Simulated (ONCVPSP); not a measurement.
Varying the ONCV potential for radium (Ra)

Base potential:

| Property | Result |
| --- | --- |
| Element | radium (Ra) |
| Generator | ONCVPSP 4.0.1 |
| Type | optimised norm-conserving Vanderbilt (ONCV) |
| Functional | PBE |
| Relativity | scalar-relativistic |
| Frozen core | [Xe] 4f14 5d10 6s2 |
| Valence charge | 8 |
| Reference configuration | 6p6 7s2 |
| Partial waves | 7s: rc 4.00 bohr, ncon 3, nbas 8, qcut 1.5 1/bohr, 2 projectors, debl 1.8 Ha; 6p: rc 3.20 bohr, ncon 4, nbas 8, qcut 4.4 1/bohr, 1 projector; d scattering state at 0.16 Ha: rc 3.90 bohr, ncon 4, nbas 9, qcut 2.2 1/bohr, 3 projectors, debl 1.9 Ha |
| Local potential | polynomial inside 3.15 bohr (lpopt 4, dvloc0 -1 Ha) |
| Core correction | Teter function, fcfact 3.25, rcfact 1.4 |

In the d channel the program set the typed energies aside and used 0.050, 1.950, 3.850 Ha.

All-electron outer shells of the reference configuration (PBE, scalar-relativistic, ld1.x):

| shell | level (eV) | outermost node (bohr) | outermost maximum (bohr) |
| --- | --- | --- | --- |
| 6p | -16.58 | 0.98 | 1.84 |
| 7s | -3.28 | 2.00 | 4.10 |

Cutoffs, loose and tight: the cutoffs (Ha) at which the residual kinetic energy of the hardest occupied pseudo-wave falls to 1 and 0.1 mHa per electron. They do not see the model core or the augmentation charge, which bear on the density cutoff. Test errors are all-electron minus pseudo excitation energies from the reference, over the configurations 6p6 7s1; 6p6 7s0; 6p6 7s1.5; 6p6 7s1 7p1. A dash means not determined; rows that change the core or the reference have their own tests.

For the base: The cutoffs count occupied waves only; projector 2 of the s channel, the hardest unoccupied one, needs 17 Ha at the loose tolerance.

```csv
change,outcome,"cutoff, loose","cutoff, tight",bound ghosts,GHOST(+) flags above zero,largest test error (meV)
base,"generated, projector energies reset by the program",3.6 Ha,6.4 Ha,none,s,+102
"core correction Teter function, fcfact 2.5, rcfact 1.4","generated, projector energies reset by the program",3.6 Ha,6.4 Ha,none,s,+103
p: nbas 7,"generated, projector energies reset by the program",3.6 Ha,6.4 Ha,none,s,+102
"p: rc 2.7; local potential polynomial inside 2.70 bohr (lpopt 4, dvloc0 -1 Ha)","generated, projector energies reset by the program",6.4 Ha,8.4 Ha,none,"s, d",+42
"local potential polynomial inside 2.80 bohr (lpopt 5, dvloc0 0 Ha)","generated, projector energies reset by the program",3.6 Ha,6.4 Ha,none,"s, d",+7.1
```

(1) What comes out with this change to the base: core [Rn], valence charge 2; reference 7s1.75; waves now 7s: rc 4.00 bohr, ncon 4, nbas 9, qcut 1.5 1/bohr, 3 projectors, debl 3.7 Ha; p scattering state at 0.18 Ha: rc 4.20 bohr, ncon 4, nbas 8, qcut 2 1/bohr, 2 projectors, debl 3.3 Ha; d scattering state at 0.42 Ha: rc 3.50 bohr, ncon 4, nbas 7, qcut 2.7 1/bohr, 3 projectors, debl 0.5 Ha; local potential polynomial inside 2.35 bohr (lpopt 4, dvloc0 4 Ha)?

Answers

(1) outcome: generated, projector energies reset by the program; cutoff, loose: 1.3 Ha; cutoff, tight: 7.7 Ha; bound ghosts: none; GHOST(+) flags above zero: s, p; largest test error (meV): -27.

Timing: 6 timed runs behind this took 4.3 to 5.2 s of wall time each (median 4.4 s), on one thread (processor not recorded).
